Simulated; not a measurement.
Results of a calculation; reference values are marked as such.
Question: Mt I, configuration [Rn] 5f14 6d7 7s2 (a chosen configuration; the ground configuration is not known). Level of theory: Dirac Kohn-Sham, exchange-only B88, spin-unpolarised, spherical densities, point nucleus; open shells fill j = l - 1/2 first (a radial shooting solver on a logarithmic mesh with Libxc functionals). Some entries of the table are withheld. Estimate them.

| orbital | occ. | eigenvalue (eV) | <r> (bohr) | r(max) (bohr) |
|---|---|---|---|---|
| 1s1/2 | 2 | -178947.8 | (1) | 0.005604 |
| 2s1/2 | 2 | -35877.20 | 0.04220 | 0.03629 |
| 2p1/2 | 2 | -34720.08 | 0.03314 | 0.02420 |
| 2p3/2 | 4 | -25380.64 | 0.04605 | 0.03572 |
| 3s1/2 | 2 | -9524.392 | 0.1116 | 0.1042 |
| 3p1/2 | 2 | -9011.311 | 0.1037 | 0.09536 |
| 3p3/2 | 4 | -6766.136 | 0.1268 | 0.1178 |
| 3d3/2 | 4 | -6035.533 | 0.1082 | 0.08923 |
| 3d5/2 | 6 | -5640.872 | 0.1145 | 0.09477 |
| 4s1/2 | 2 | (2) | 0.2399 | 0.2310 |
| 4p1/2 | 2 | -2430.662 | 0.2362 | 0.2260 |
| 4p3/2 | 4 | -1798.239 | 0.2786 | 0.2673 |
| 4d3/2 | 4 | -1446.072 | 0.2704 | (3) |
| 4d5/2 | 6 | -1341.590 | 0.2818 | (4) |
| 4f5/2 | 6 | -878.5222 | 0.2616 | 0.2168 |
| 4f7/2 | 8 | -848.1500 | 0.2669 | 0.2214 |
| 5s1/2 | 2 | -667.2596 | 0.4777 | 0.4624 |
| 5p1/2 | 2 | -564.0994 | 0.4881 | 0.4689 |
| 5p3/2 | 4 | -387.3013 | 0.5732 | 0.5477 |
| 5d3/2 | 4 | -242.8553 | 0.6110 | 0.5690 |
| 5d5/2 | 6 | -217.6058 | 0.6374 | 0.5918 |
| 6s1/2 | 2 | -110.5988 | 0.9992 | 0.9315 |
| 6p1/2 | 2 | -75.7921 | 1.081 | 0.9878 |
| 5f5/2 | 6 | -50.1862 | 0.7688 | (5) |
| 5f7/2 | 8 | -45.2808 | 0.7885 | (6) |
| 6p3/2 | 4 | -42.2474 | 1.332 | 1.191 |
| 7s1/2 | 2 | -7.2681 | 2.726 | 2.282 |
| 6d3/2 | 4 | (7) | 1.915 | 1.491 |
| 6d5/2 | 3 | (8) | 2.121 | 1.594 |

Answer: 
(1) 1s1/2 <r> (bohr): 0.01026
(2) 4s1/2 eigenvalue (eV): -2670.034
(3) 4d3/2 r(max) (bohr): 0.2534
(4) 4d5/2 r(max) (bohr): 0.2641
(5) 5f5/2 r(max) (bohr): 0.6495
(6) 5f7/2 r(max) (bohr): 0.6629
(7) 6d3/2 eigenvalue (eV): -6.0600
(8) 6d5/2 eigenvalue (eV): -3.9170

The calculation behind this took 0.23 s of wall time on one thread (processor not recorded).
